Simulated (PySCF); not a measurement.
B(F)3(MeCN) (C₂H₃BF₃N), SMILES C(#N)C.FB(F)F (of its parts, which are bonded in the computed structure), neutral, multiplicity 1. Atoms are numbered in the order given.

```xyz
10

B      0.0000     0.0000    -1.1966
F      1.3152    -0.1508    -1.4557
F     -0.5270     1.2144    -1.4557
F     -0.7882    -1.0636    -1.4557
C      0.0000     0.0000     3.2326
C      0.0000     0.0000     1.7792
N      0.0000     0.0000     0.6288
H     -0.5794     0.8580     3.6049
H      1.0328     0.0728     3.6049
H     -0.4534    -0.9308     3.6049
```
Charge 0, spin multiplicity 1.

Geometry: B3LYP-D3(BJ)/def2-SVP. The structure was generated by enumeration; whether it is a known compound was not checked.

Computed with PBE0/def2-TZVP run with PySCF.

ESP charges are fitted to the potential on shells at 1.4 to 2.0 van der Waals radii. Atomic charges (e):

```json
[
 {"atom": "B1", "IAO": "0.83", "ESP fit": "0.78", "Löwdin": "-1.36", "meta-Löwdin": "0.74", "Mulliken": "0.52"},
 {"atom": "F2", "IAO": "-0.38", "ESP fit": "-0.34", "Löwdin": "?", "meta-Löwdin": "-0.35", "Mulliken": "-0.28"},
 {"atom": "F3", "IAO": "-0.38", "ESP fit": "-0.34", "Löwdin": "?", "meta-Löwdin": "-0.35", "Mulliken": "-0.28"},
 {"atom": "F4", "IAO": "-0.38", "ESP fit": "-0.34", "Löwdin": "?", "meta-Löwdin": "-0.35", "Mulliken": "-0.28"},
 {"atom": "C5", "IAO": "-0.47", "ESP fit": "-0.65", "Löwdin": "?", "meta-Löwdin": "-0.36", "Mulliken": "-0.26"},
 {"atom": "C6", "IAO": "0.25", "ESP fit": "0.55", "Löwdin": "-0.07", "meta-Löwdin": "0.22", "Mulliken": "-0.10"},
 {"atom": "N7", "IAO": "-0.09", "ESP fit": "-0.38", "Löwdin": "0.35", "meta-Löwdin": "-0.06", "Mulliken": "0.14"},
 {"atom": "H8", "IAO": "0.21", "ESP fit": "0.24", "Löwdin": "?", "meta-Löwdin": "0.18", "Mulliken": "0.19"},
 {"atom": "H9", "IAO": "0.21", "ESP fit": "0.24", "Löwdin": "?", "meta-Löwdin": "0.18", "Mulliken": "0.19"},
 {"atom": "H10", "IAO": "0.21", "ESP fit": "0.24", "Löwdin": "?", "meta-Löwdin": "0.18", "Mulliken": "0.19"}
]
```

**Question.** Fill in the missing entries. (Estimate from the structure and the level; the computed values follow.)

**Answer.** 
- F2, Löwdin: 0.28
- F3, Löwdin: 0.28
- F4, Löwdin: 0.28
- C5, Löwdin: -0.25
- H8, Löwdin: 0.16
- H9, Löwdin: 0.16
- H10, Löwdin: 0.16

**Question.** Give the Mayer and Wiberg (Löwdin basis) orders of the bonds. (Estimate from the structure and the level; the computed values follow.)

**Answer.** 
| bond | Mayer | Wiberg |
|---|---|---|
| B1–F2 | 1.13 | 2.00 |
| B1–F3 | 1.13 | 2.00 |
| B1–F4 | 1.13 | 2.00 |
| C5–C6 | 0.97 | 1.39 |
| B1–N7 | 0.51 | 0.75 |
| C6–N7 | 2.80 | 3.02 |
| C5–H8 | 0.94 | 0.86 |
| C5–H9 | 0.94 | 0.86 |
| C5–H10 | 0.94 | 0.86 |
